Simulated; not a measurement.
Reactions of `C[SiH2]CS`.

Gas-phase electronic energies from the program, PBE0-D4/def2-TZVP geometries. CCSD(T)/CBS is the MP2 limit (def2-TZVPP, def2-QZVPP) plus CCSD(T) − MP2 in def2-TZVPP, frozen cores. This one scheme is used for every species, atoms too. For atomizations the MP2-based limit and the directly extrapolated one differ by several kJ/mol either way, and by 10 to 25 for some Ge, Se and Sn compounds, so smaller differences from it don't rank the levels. Functionals use def2-TZVPP. B3LYP here is the variant with VWN-RPA as its local correlation; programs differ in this. Open shells (•) are unrestricted, without spin–orbit coupling. Spin–orbit coupling would lower the free atoms: a little for C, S, Si. def2 core potentials past Kr. For Se, Sn outer-core shells are correlated without core-valence functions, so the limit isn't a true one: a few kJ/mol of doubt a bond, and 10 to 20 or more in all where bonds break to atoms. Scalar relativity is left out up to krypton. Each species was taken in one conformer, which may not be the lowest.

```
                                                 reaction  B3LYP-D4 (eV)  ωB97M-V (eV)
               `C[SiH2]CS` + `C=N` → `C=N[SiH2]C` + CH₃SH          -0.46         -0.42
             `C[SiH2]CS` → `[CH2]` (triplet) + `[SiH3]CS`           4.90          5.02
                    `C[SiH2]CS` + NH₃ → `N[SiH2]CS` + CH₄          -0.59         -0.57
`C[SiH2]CS` + `[SiH3][SeH]` → `C[SiH2][Se][SiH3]` + CH₃SH          -0.75         -0.73
                 `C[SiH2]CS` + CH₃OH → `CO[SiH2]CS` + CH₄          -1.09         -1.04
                    `C[SiH2]CS` + H–F → `F[SiH2]CS` + CH₄          -1.50         -1.46
`C[SiH2]CS` + `[NH2][SnH3]` → `C[SiH2][NH][SnH3]` + CH₃SH          -0.66         -0.64
 `C[SiH2]CS` + `C[S][AlH2]` → `C[SiH2]C[S][AlH2]` + CH₃SH           0.35          0.29
                     `C[SiH2]CS` → 2 C• + 8 H• + S• + Si•          42.86         43.07
                    `C[SiH2]CS` + H₂O → `O[SiH2]CS` + CH₄          -1.08         -1.05
```

Task: Give the CCSD(T)/CBS values in the same order. (Estimate.)

Result: the program gave: -0.41, 4.98, -0.56, -0.77, -1.04, -1.42, -0.68, 0.31, 42.92, -1.02 eV.

Largest T1 diagnostic: 0.013, for `[NH2][SnH3]`.

Wall-clock times of runs on species here (2 to 14 atoms): PBE0-D4/def2-TZVPP single point (21 runs), 0.15 to 6 s each; B97M-V/def2-TZVPP single point (19 runs), 0.45 to 14 s each; wB97M-V/def2-TZVPP single point (21 runs), 0.55 to 21 s each; PBE0-D4/def2-TZVP relaxation (21 runs), 0.76 to 95 s each; MP2/def2-QZVPP single point (13 runs), 6.5 to 48 s each; PBE0-D4/def2-TZVP vibrational analysis (19 runs), 0.8 s to 4.2 min each. They ran on 2 to 4 threads of various AMD EPYC, Arm Neoverse and Intel Xeon processors (where recorded). Some hosts were shared, so the times are rough. The program was a development build.
